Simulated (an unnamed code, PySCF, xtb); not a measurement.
Pulling on the O6–H7 bond in CH4OSn (SMILES [CH3][Sn][OH]) (multiplicity 1 held, fragments rigid). Energies count from the point at 0.963 Å.
Geometry at that point (charge 0, multiplicity 1):
```csv
atom,x (Å),y (Å),z (Å)
Sn,0.0224,-0.0636,0.3886
C,0.4195,1.6072,-0.9817
H,-0.2020,2.4693,-0.7259
H,0.2008,1.2878,-2.0005
H,1.4642,1.9210,-0.9117
O,-0.5375,-1.2505,-1.1305
H,-0.7986,-2.1366,-0.8572
```

```tsv
level	energy at R = 3.083 Å (kcal/mol)
GFN2-xTB	121.92
R-HF/3-21G	211.35
U-HF/LANL2DZ	76.61
R-HF/def2-TZVPP	211.78
U-HF/def2-TZVPP	83.36
R-PBE/def2-TZVPP	135.05
U-PBE/def2-TZVPP	107.99
R-r2SCAN/def2-TZVPP	146.88
U-r2SCAN/def2-TZVPP	110.14
R-B3LYP/LANL2DZ	147.65
R-B3LYP/def2-TZVPP	152.17
U-B3LYP/def2-TZVPP	111.90
R-wB97X-V/def2-TZVPP	181.18
U-wB97X-V/def2-TZVPP	115.22
R-MP2/def2-TZVPP	141.40
U-MP2/def2-TZVPP	123.60
R-SCS-MP2/def2-TZVPP	132.60
U-SCS-MP2/def2-TZVPP	122.05
R-CCSD/def2-TZVPP	135.45
U-CCSD/def2-TZVPP	114.82
R-CCSD(T)/def2-TZVPP	104.95
U-CCSD(T)/def2-TZVPP	115.44
CASSCF(4,3)/def2-TZVPP	99.94
SC-NEVPT2 on CASSCF(4,3)/def2-TZVPP	122.57
FIC-NEVPT4(SD) on CASSCF(4,3)/def2-TZVPP	118.07
FIC-MRCISD on CASSCF(4,3)/def2-TZVPP	114.45
FIC-MRCISD+Q on CASSCF(4,3)/def2-TZVPP	116.22
```

The rows run from 76.61 (U-HF/LANL2DZ) to 211.78 kcal/mol (R-HF/def2-TZVPP). In def2-TZVPP the value moves R-HF 211.78, R-MP2 141.40, R-CCSD 135.45, R-CCSD(T) 104.95, a shift of -106.83 from R-HF to R-CCSD(T). At this length restricted coupled cluster breaks down: R-CCSD ends too high and the perturbative triples pull R-CCSD(T) too low (U-CCSD(T) gives 115.44, FIC-MRCISD+Q 116.22), so both values show a failure of the method, not the true energy of the stretched bond. The 4 U-functionals in def2-TZVPP without D3 or D4 span 7.23, from U-PBE to U-wB97X-V.

R- and RO- levels are restricted; in cc, def2 and unpolarised 6-31G sets they are followed outwards from rest. U- levels take the lowest unrestricted solution at each point, which mixes spins at long bonds. Active spaces are followed from a long bond inwards. Curves can end on different states.

Cores are frozen in the correlated methods. Filled d and f shells under p-block atoms count as core. Rows in 3-21G, LANL2DZ carry no dispersion term and start afresh at each structure; the Pople sets are all-electron and without relativity. LANL2DZ brings its own core potentials from Na on.

Doubts at one or more of the structures used: a restricted determinant that unrestricted orbitals would lower (R-HF/3-21G, R-HF/def2-TZVPP, R-PBE/def2-TZVPP, R-r2SCAN/def2-TZVPP, R-B3LYP/def2-TZVPP, R-wB97X-V/def2-TZVPP, R-MP2/def2-TZVPP, R-SCS-MP2/def2-TZVPP, R-CCSD/def2-TZVPP, R-CCSD(T)/def2-TZVPP); a spin-contaminated determinant (U-HF/LANL2DZ, U-HF/def2-TZVPP, U-PBE/def2-TZVPP, U-r2SCAN/def2-TZVPP, U-B3LYP/def2-TZVPP, U-wB97X-V/def2-TZVPP, U-MP2/def2-TZVPP, U-SCS-MP2/def2-TZVPP, U-CCSD/def2-TZVPP, U-CCSD(T)/def2-TZVPP); other coupled-cluster roots lie near (R-CCSD/def2-TZVPP, R-CCSD(T)/def2-TZVPP); T1 above 0.05 (R-CCSD/def2-TZVPP, R-CCSD(T)/def2-TZVPP); active orbitals that take no part (CASSCF(4,3)/def2-TZVPP, SC-NEVPT2 on CASSCF(4,3)/def2-TZVPP, FIC-NEVPT4(SD) on CASSCF(4,3)/def2-TZVPP, FIC-MRCISD on CASSCF(4,3)/def2-TZVPP, FIC-MRCISD+Q on CASSCF(4,3)/def2-TZVPP).

Programs: unnamed code (Gaussian basis) for Hartree–Fock, density functionals and correlated methods; PySCF for 3-21G rows, LANL2DZ rows; xtb for the GFN methods.  In def2 rows elements past Kr take small-core potentials, without spin–orbit coupling. The GFN methods have no spin term and hold the electronic entropy of 300 K.

The unnamed code is a quantum-chemistry and plane-wave program.
